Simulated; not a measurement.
Program: an electronic-structure code.

Input:

```yaml
crystal:
  periodic: [false, false, false]
  atoms:
    - { symbol: C, position_ang: [-0.713948, 1.087093, -0.565102] }
    - { symbol: Se, position_ang: [-0.644279, 0.14532, 1.1562] }
    - { symbol: Si, position_ang: [0.860574, -1.340435, 0.741275] }
    - { symbol: H, position_ang: [-1.745397, 0.995795, -0.926596] }
    - { symbol: H, position_ang: [-0.011965, 0.662209, -1.291149] }
    - { symbol: H, position_ang: [-0.465388, 2.134517, -0.355356] }
    - { symbol: H, position_ang: [1.510374, -1.405525, -0.587563] }
    - { symbol: H, position_ang: [1.210039, -2.278964, 1.828281] }
total_charge: 1
basis:
  gaussian: { orbitals: def2-SVPD }
hamiltonian:
  xc: pbe0
  dispersion: d4
neb:
  order_check: false
  images: 7
  f_tol: 0.05
  max_iterations: 3
  final_atoms:
    - { symbol: C, position_ang: [-0.78687811, 0.98779637, -0.64666326] }
    - { symbol: Se, position_ang: [-1.05358742, -0.4207801, 0.69497861] }
    - { symbol: Si, position_ang: [0.93564256, -1.23956739, 0.82369983] }
    - { symbol: H, position_ang: [-1.05760598, 1.93334967, -0.16173828] }
    - { symbol: H, position_ang: [-1.47265754, 0.76217975, -1.47206429] }
    - { symbol: H, position_ang: [0.24824974, 1.02003709, -1.00367823] }
    - { symbol: H, position_ang: [2.03402174, -0.6857253, -0.00077655] }
    - { symbol: H, position_ang: [7.152825, 3.64271991, 7.76623216] }
  initial_path: idpp
```

Launched with:

```bash
$ dft run input.yaml --threads 2 --pin off --max-ram 3072MiB --backend cpu --events-out ev --progress --plain --runs-dir out
```

Task: What happens when this is run, and what is wrong with the input?

Result: One atom of the last end point was typed 6 Å (or 6 cell lengths) along each axis away from where it belongs. The program accepted the input, but its numbers aren't properties of this system. The run ended unconverged.

```
NEB end point (image 0): max|allowed force component| = 2.975e-3 eV/Å (the criterion of neb.relax_end_points is 1.000e-2)
WARN: NEB end point (image 8): max|allowed force component| = 9.387e-1 eV/Å (the criterion of neb.relax_end_points is 1.000e-2). That is over neb.f_tol: it is no minimum, so the barrier can be far off. Relax it first
NEB iter   1: max|band force component| = 1.918e0 eV/Å  barrier→ = 6.1543 eV  barrier← = 0.1788 eV  Δτ_max = 0.1980 Å  (460 SCF iters)
NEB iter   2: max|band force component| = 1.204e0 eV/Å  barrier→ = 5.9955 eV  barrier← = 0.0200 eV  Δτ_max = 0.2000 Å  (248 SCF iters)
NEB iter   3: max|band force component| = 8.516e-1 eV/Å  barrier→ = 5.9755 eV  barrier← = 0.0000 eV  Δτ_max = 0.2000 Å  (238 SCF iters)
Error: NEB band did not converge after 3 iterations: max|band force component| = 8.52e-1 eV/Å (threshold 5.0e-2); raise `neb.max_iterations` in a new run, which can start from the last band evaluated (`neb.initial_path`, with `crystal.atoms` and `neb.final_atoms` set to its first and last images), …
```

The PBE0-D4/def2-SVPD path search behind this (8 atoms in its input) lasted 82 s of wall time on 2 threads of Arm Neoverse V1, with a peak memory of 0.3 GiB. The host was shared with other jobs. The program was a development build.
